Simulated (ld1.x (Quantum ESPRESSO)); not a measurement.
# Bk, TM: configuration errors across variants

berkelium, norm-conserving Troullier–Martins (Kleinman–Bylander form), made with ld1.x (Quantum ESPRESSO) 7.5 (PBEsol, scalar-relativistic). Core [Xe] 4f14 5d10 6s2, reference 5f9 6p6 6d0 7s1 7p0 (charge +1). Waves: 6p (bound): rc 2.55 bohr; 6d (bound, empty): rc 4.15 bohr; 5f (bound): rc 1.55 bohr; 7s (bound): rc 2.55 bohr. Local part: the s channel. Core correction: a·sin(br)/r model core, default radius (core density twice the valence density).

All-electron excitation energies from the reference (eV): (1) 5f9 6p6 6d0 7s2 7p0 -6.548; (2) 5f9 6p6 6d0 7s0 7p0 12.095; (3) 5f8 6p6 6d0 7s0 7p0 36.722; (4) 5f9 6p5 6d0 7s2 7p0 22.074; (5) 5f7 6p6 6d0 7s0 7p0 76.367; (6) 5f9 6p6 6d0 7s1 7p1 -3.319; (7) 5f8 6p6 6d0 7s2 7p0 2.814.

Tests that are not counted but printed errors over 1 eV. “all radii but the core radius scaled by about 0.77 (s 1.96, p 1.96, d 3.20, f 1.20 bohr)”: 5f9 6p5 6d0 7s2 7p0 (solver errors, printed error -1847 eV); 5f8 6p6 6d0 7s2 7p0 (solver errors, printed error -1806 eV); 1 more.

A true bound ghost makes a file unfit for plane-wave use even where its test errors are small: the radial tests pick states by their node count and pass the ghost by. Where a test does run into it, the solver fails or the error is huge.

Errors AE − PS in meV (a dash: test not solved or not reliable):

| change | (1) | (2) | (3) | (4) | (5) | (6) | (7) | bound ghosts |
| --- | --- | --- | --- | --- | --- | --- | --- | --- |
| base | +7.4 | -16 | -391 | -143 | -1748 | -140 | -289 | none |
| all radii but the core radius scaled by about 0.77 (s 1.96, p 1.96, d 3.20, f 1.20 bohr) | +46 | -33 | -680 | – | -2741 | – | – | s (extra level of the local part) |
| all radii but the core radius scaled by about 0.88 (s 2.24, p 2.24, d 3.64, f 1.36 bohr) | +18 | -13 | -503 | -42 | -2103 | -101 | +336 | s (extra level of the local part) |
| all radii but the core radius scaled by about 1.09 (s 2.78, p 2.78, d 4.52, f 1.70 bohr) | +4.4 | -19 | -336 | -210 | -1569 | -170 | -414 | none |
| all radii but the core radius scaled by about 1.19 (s 3.02, p 3.02, d 4.92, f 1.84 bohr) | +3.6 | -20 | -295 | -234 | -1398 | -179 | -414 | none |
| all radii but the core radius scaled by about 1.39 (s 3.54, p 3.54, d 5.76, f 2.16 bohr) | +4.7 | -21 | -248 | -214 | -1037 | -175 | -289 | none |

(1) Give the same row for: all radii but the core radius scaled by about 1.28 (s 3.28, p 3.28, d 5.32, f 1.98 bohr).

## Answers

(1) +3.7, -20, -268, -236, -1242, -179, -378; bound ghosts: none.

Timing: 7 timed runs behind this took 2.2 to 3.1 s of wall time each (median 2.2 s), on one thread (processor not recorded).
